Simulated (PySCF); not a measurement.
## [Ti(CH3)2(Br)2] (charge 0, multiplicity 1)

All values below come from PBE-D3(BJ)/def2-TZVP // PBE-D3(BJ)/def2-SVP (PySCF).

The HOMO is -6.95 eV and the dipole moment is 0.357 e·Å. The HOMO–LUMO gap is 3.21 eV, the LUMO comes out as -3.75 eV and the charge on the central atom (Mulliken) comes out as 0.93 e. The charge on the central atom (meta-Löwdin) is 1.11 e and the total energy is -6076.6708 Ha. The cost is about 4 core-minutes (a rough figure).

```xyz
11

Ti    -0.0060    -0.0050     0.0009
C      0.4185     1.0838    -1.6738
H     -0.1436     0.6763    -2.5405
H      1.5108     1.0211    -1.8683
H      0.1193     2.1386    -1.4917
C      1.0754     0.8856     1.4867
H      0.9180     0.3443     2.4435
H      0.7360     1.9390     1.5879
H      2.1504     0.8524     1.2063
Br     0.8158    -2.1874    -0.3058
Br    -2.2920     0.2529     0.4913
```
Charge 0, spin multiplicity 1.
